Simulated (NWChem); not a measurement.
```json
[
 {"": "A", "SMILES": "[CH3][Al]([Cl])[Cl]", "formula": "CH3AlCl2", "geometry optimised at": "PBE-D3(BJ)/def2-SVP"},
 {"": "B", "SMILES": "[C@@H]1([SiH3])C=CO1", "formula": "C3H6OSi", "geometry optimised at": "PBE0/def2-SVP"},
 {"": "C", "SMILES": "[F][Ge][Cl]", "formula": "GeClF, singlet", "geometry optimised at": "PBE-D3(BJ)/def2-SVP"},
 {"": "D", "SMILES": "[OH][Na]", "formula": "NaOH", "geometry optimised at": "PBE0-D3(BJ)/def2-TZVP"}
]
```

Task: Rank by vertical ionisation energy (ΔSCF), lowest first, as NWChem gives it at Hartree-Fock/6-31G*. Flexible species stand in one conformer each, which need not be the lowest.

Result: D (5.76 eV), B (7.78 eV), C (10.21 eV), A (10.66 eV)
